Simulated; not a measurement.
The numbers below are computed, except where a source is named.
The protactinium anion Pa- inside a hard spherical wall (all orbitals vanish at R), configuration held at [Rn] 5f2 6d2 7s2 and not refilled when levels cross. Code: a radial shooting solver on a logarithmic mesh with Libxc functionals. Model: scalar-relativistic Kohn-Sham, r2SCAN, spin-polarised, spherical densities, finite nucleus; open shells are filled with parallel spins first (spin-orbit coupling, left out, can overturn this in heavy ions); meta-GGA in the generalised Kohn-Sham scheme; Fermi nuclear charge, rms radius 5.6995 fm. Eigenvalues in eV for spin up, with the zero of energy where the potential of the charges vanishes at infinity; a dash marks a level that is unbound or too diffuse for the functional's potential to be trusted. A positive occupied level is held by the wall or, in an anion where self-interaction has pushed it up, behind a barrier. The pressure on the wall is -dE/dV.

R (bohr)  E (hartree)  kinetic (hartree)    e(6p)   e(7s)   e(6d)  e(7p, empty)   e(5f)  e(7d, empty)  pressure (GPa)
15        -27193.8441          31802.037  -18.523  -0.328   1.801         2.140   2.501         3.754         0.00701
12        -27193.8394          31802.060  -18.172  -0.080   2.098         2.579   2.848         5.279          0.0522
6         -27193.5650          31803.144  -13.262   4.794   6.689        10.600   7.901        21.805            14.6
5         -27193.1856          31804.552  -10.295   9.677  10.181        18.172  11.223        34.099            57.2
3.5       -27190.3774          31815.338    1.665  37.651  26.699        56.566  24.958        86.611             877
2         -27151.7678          31943.546   96.733  271.64  157.39        328.83  101.18        401.08           51900
1.5       -27056.5121          32229.047   296.24  676.09  394.91        770.84  215.48        871.80          379000

Run times: 7 timed runs behind this took 0.36 to 0.61 s of wall time each (median 0.37 s), on one thread (processor not recorded).
